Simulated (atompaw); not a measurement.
How hard is this Pr PAW (atompaw) potential?

Pr (Z = 59), PAW, made with atompaw 4.2.0.5 (PBE, scalar-relativistic). Core [Kr] 4d10, reference 4f2 5s2 5p6 5d0 6s0 6p0 (charge +3). Waves: 5s (bound): rc 1.60 bohr; 6s (bound, empty): rc 2.85 bohr; 5p (bound): rc 2.05 bohr; 6p (bound, empty): rc 2.30 bohr; 5d (bound, empty): rc 2.85 bohr; 5d channel at -1 Ry: rc 2.85 bohr; 4f (bound): rc 1.50 bohr; 4f channel at 2.4 Ry: rc 1.50 bohr. Local part: bessel scheme, radius 2.75 bohr. Core correction: smooth core density matched at 2.30 bohr. Augmentation charge: sinc compensation charge, radius 2.55 bohr; PAW radius 2.85 bohr; waves and projectors: custom rrkj gramschmidtortho.

The pseudo-atom Hamiltonian at the reference potential is diagonalised in spherical Bessel functions j_l(qr) that vanish at 20 bohr, with q² up to the cutoff. All-electron valence levels (Ry): 5s -4.8204, 6s -1.5444, 5p -3.4556, 6p -1.1973, 5d -1.7575, 4f -2.1895.

Task: How do the lowest levels (Ry) of each channel move with the cutoff, and are there ghosts?

Result:

| cutoff (Ry) | s #1 | s #2 | s #3 | p #1 | p #2 | p #3 | d #1 | d #2 | f #1 | Σ f·Δε (mRy) |
| --- | --- | --- | --- | --- | --- | --- | --- | --- | --- | --- |
| 8 | -4.8169 | -1.5440 | -0.7287 | -3.3820 | -1.1426 | -0.5837 | -1.7384 | -0.7351 | -0.6890 | 3449.4 |
| 18 | -4.8191 | -1.5444 | -0.7288 | -3.4548 | -1.1938 | -0.6035 | -1.7573 | -0.7476 | -0.7043 | 2977.5 |
| 30 | -4.8199 | -1.5444 | -0.7288 | -3.4555 | -1.1972 | -0.6049 | -1.7575 | -0.7476 | -1.6409 | 1098.8 |
| 50 | -4.8202 | -1.5444 | -0.7288 | -3.4556 | -1.1973 | -0.6049 | -1.7575 | -0.7476 | -2.1759 | 27.5 |
| 70 | -4.8203 | -1.5444 | -0.7288 | -3.4556 | -1.1973 | -0.6050 | -1.7575 | -0.7476 | -2.1882 | 2.8 |
| 110 | -4.8203 | -1.5444 | -0.7288 | -3.4556 | -1.1973 | -0.6050 | -1.7575 | -0.7476 | -2.1894 | 0.4 |
| 400 | -4.8203 | -1.5444 | -0.7288 | -3.4556 | -1.1973 | -0.6050 | -1.7575 | -0.7476 | -2.1895 | 0.0 |

Result: no extra level below or beside the all-electron valence levels (s, p, d, f tested); 10 mRy is reached at 55 Ry and 1 mRy at 90 Ry.

Cost: the atompaw run behind this took 5.8 s of wall time on one thread (processor not recorded).
